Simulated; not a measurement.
Relaxation of Al(CO)F3 (AlCOF3) with RKS r2SCAN-D4/def2-SVP.

```sh
$ dft run in.yaml --threads 4 --pin off --events-out ev --progress --plain --max-ram 3916MiB
```

```yaml
crystal:
  periodic: [false, false, false]
  atoms:
    - {symbol: Al, position_ang: [0.019170, 0.095170, -0.776060]}
    - {symbol: C, position_ang: [0.030310, 0.093270, 1.342180]}
    - {symbol: O, position_ang: [-0.061800, -0.318470, 2.366540]}
    - {symbol: F, position_ang: [1.633370, 0.031740, -1.054950]}
    - {symbol: F, position_ang: [-0.833110, 1.440190, -1.153720]}
    - {symbol: F, position_ang: [-0.787930, -1.341900, -0.723980]}
basis:
  gaussian: {orbitals: def2-SVP}
hamiltonian: {xc: r2scan, dispersion: d4}
scf: {omitted_lower_state_checks: [starts]}
output: {orbitals: {seedname: orbitals}}
relax: {f_tol: 0.02, max_steps: 100}
```

It took 11 s on 4 threads of Intel Xeon on a shared host.

Positions (Å) and forces (eV/Å) at steps 1, 2, 3, 4, 5, 7, 9 of 9:

```xyz
6
step=1 energy=-17820.7021 eV
Al    0.019    0.095   -0.776    0.026    0.078   -0.184
C     0.030    0.093    1.342    0.081    0.430   -1.945
O    -0.062   -0.318    2.367   -0.125   -0.615    2.301
F     1.633    0.032   -1.055    0.619    0.016   -0.093
F    -0.833    1.440   -1.154   -0.321    0.564   -0.156
F    -0.788   -1.342   -0.724   -0.280   -0.474    0.077
6
step=2 energy=-17820.7621 eV
Al    0.019    0.095   -0.801    0.017    0.032   -0.007
C     0.021    0.055    1.344   -0.084   -0.378    0.594
O    -0.054   -0.295    2.415    0.068    0.306   -0.438
F     1.644    0.038   -1.062    0.310    0.028   -0.064
F    -0.836    1.454   -1.162   -0.146    0.286   -0.081
F    -0.793   -1.347   -0.734   -0.165   -0.274   -0.003
6
step=3 energy=-17820.7779 eV
Al    0.017    0.088   -0.811   -0.028   -0.080    0.011
C     0.012    0.020    1.357   -0.043   -0.256    0.827
O    -0.045   -0.251    2.454    0.049    0.263   -0.831
F     1.653    0.041   -1.070    0.014    0.039    0.003
F    -0.837    1.464   -1.152    0.016    0.027    0.016
F    -0.801   -1.363   -0.778   -0.009    0.006   -0.026
6
step=4 energy=-17820.7845 eV
Al    0.014    0.074   -0.816   -0.036   -0.087    0.050
C     0.015    0.010    1.353   -0.036   -0.115    0.422
O    -0.041   -0.210    2.458    0.034    0.124   -0.433
F     1.654    0.040   -1.061   -0.044    0.027   -0.010
F    -0.836    1.465   -1.115    0.043   -0.040    0.009
F    -0.806   -1.378   -0.819    0.038    0.089   -0.037
6
step=5 energy=-17820.7897 eV
Al    0.004    0.035   -0.797   -0.001    0.008   -0.221
C     0.006   -0.016    1.337    0.003    0.000    0.290
O    -0.011   -0.103    2.458    0.002    0.011   -0.129
F     1.647    0.035   -1.029   -0.013   -0.003    0.024
F    -0.830    1.451   -1.027    0.008   -0.016    0.031
F    -0.817   -1.401   -0.943    0.001    0.000    0.004
6
step=7 energy=-17820.7937 eV
Al   -0.001    0.018   -0.815   -0.001   -0.003    0.006
C     0.005   -0.021    1.352    0.000    0.000   -0.001
O     0.003   -0.053    2.475    0.001    0.001    0.004
F     1.645    0.025   -1.015    0.000    0.001   -0.002
F    -0.832    1.442   -0.984    0.000    0.001   -0.002
F    -0.820   -1.411   -1.013    0.000    0.001   -0.004
6
step=9 energy=-17820.7937 eV
Al   -0.002    0.015   -0.815   -0.001   -0.002    0.000
C     0.005   -0.023    1.352    0.000    0.000    0.008
O     0.005   -0.045    2.476    0.000    0.000   -0.008
F     1.645    0.024   -1.013    0.001    0.001    0.000
F    -0.833    1.441   -0.978    0.000    0.000    0.000
F    -0.821   -1.413   -1.023    0.000    0.001    0.000
```
